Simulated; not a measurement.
Er3+, 65 electrons, occupied as [Xe] 4f11. All-electron calculation, scalar-relativistic Kohn-Sham, BLYP, spin-polarised, spherical densities, finite nucleus; open shells are filled with parallel spins first (spin-orbit coupling, left out, can overturn this in heavy ions); Fermi nuclear charge, rms radius 5.2516 fm. Program: a radial shooting solver on a logarithmic mesh with Libxc functionals.

Normalised radial functions P(r) = r R(r), r in bohr:

r         5s down  5p down   4f up
0.003399   0.1200   0.0094  0.0000
0.005153   0.1486   0.0187  0.0000
0.007812   0.1679   0.0366  0.0000
0.01184    0.1589   0.0685  0.0001
0.01795    0.0954   0.1193  0.0004
0.02721   -0.0391   0.1842  0.0018
0.04158   -0.2084   0.2283  0.0075
0.06303   -0.2572   0.1688  0.0284
0.09555   -0.0192  -0.0577  0.0945
0.1448     0.3448  -0.3078  0.2634
0.2196     0.2171  -0.1816  0.5832
0.3328    -0.4339   0.3398  0.9703
0.5045    -0.3801   0.3996  1.1572
0.7648     0.6129  -0.3603  0.9808
1.159      1.0596  -0.9477  0.6120
1.757      0.5858  -0.7339  0.2806
2.685      0.1203  -0.2433  0.0845
4.071      0.0075  -0.0299  0.0137

5s down: eigenvalue -81.135 eV, 4 radial nodes at r = 0.0246, 0.0976, 0.254, 0.601 bohr, <r> = 1.23 bohr, 90 % of the charge inside 1.78 bohr. 5p down: eigenvalue -54.726 eV, 3 radial nodes at r = 0.0878, 0.257, 0.646 bohr, <r> = 1.44 bohr, 90 % of the charge inside 2.11 bohr. 4f up: eigenvalue -36.348 eV, 0 radial nodes, <r> = 0.761 bohr, 90 % of the charge inside 1.30 bohr.

Run time: the run behind this took 0.26 s of wall time on one thread of Arm Neoverse V2. The host was shared, so the time is rough.
